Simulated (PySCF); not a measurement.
## A survey of ³³S NMR shifts

[PySCF 2.14: σ from GIAO-PBE0/pcSseg-1; geometry from GFN2-xTB; one averaged value for each set of equivalent atoms; no solvent; relativity neglected; a single conformation]

Shieldings were converted by a linear fit to measured shifts: ³³S: δ = 158.28 − 0.937σ (rms 33.3 ppm, 20 shifts vs sulfate, solution or neat liquid). A few per cent of atoms miss by over 2 rms, more outside the fitted compound classes.

Question: Give the ³³S shifts of `C#CC(=O)C(=C)S[SiH3]`, `CCSCCSC(F)(F)F`, `CC[SiH2][Si@@H](O)SC`, `CS[C@@H]1[SiH2]SCS[C@@H]1F`.

Answer: 
```
                                                       compound                                       environment  δ (ppm)
                                           C#CC(=O)C(=C)S[SiH3]                            sulfur bonded to C, Si     -402
[CH3:1][CH2:2][S:3][CH2:4][CH2:5][S:6][C:7]([F:8])([F:9])[F:10]                                S6: sulfide sulfur     -203
[CH3:1][CH2:2][S:3][CH2:4][CH2:5][S:6][C:7]([F:8])([F:9])[F:10]                                S3: sulfide sulfur     -270
                                           CC[SiH2][Si@@H](O)SC                            sulfur bonded to C, Si     -497
   [CH3:1][S:2][C@@H:3]1[SiH2:4][S:5][CH2:6][S:7][C@@H:8]1[F:9]                                S7: sulfide sulfur     -196
   [CH3:1][S:2][C@@H:3]1[SiH2:4][S:5][CH2:6][S:7][C@@H:8]1[F:9]                                S2: sulfide sulfur     -327
   [CH3:1][S:2][C@@H:3]1[SiH2:4][S:5][CH2:6][S:7][C@@H:8]1[F:9]  S5: sulfur bonded to C, Si, in a 6-membered ring     -393
```

Question: Order these by ³³S shift, lowest first.
A. CC(C)O[SiH2]S[SiH3]
B. CS[SiH2]OCC[SiH3]
C. C=N[C@@H]1[C@@H](F)[C@H]1S
D. CSc1pcccp1
E. CC(C)c1cpc(Cl)s1

Answer: A (-617 ppm, sulfur bonded to 2 Si), B (-516 ppm, sulfur bonded to C, Si), C (-431 ppm, thiol sulfur), D (-274 ppm, sulfide sulfur), E (5 ppm, aromatic ring sulfur).

Run times: 9 timed runs behind this (PBE0/pcSseg-1 NMR shielding; inputs of 13 to 19 atoms) took 26 to 85 s of wall time each (median 39 s), on one thread of various Arm Neoverse processors (where recorded). Some hosts were shared with other jobs, which can slow a run.
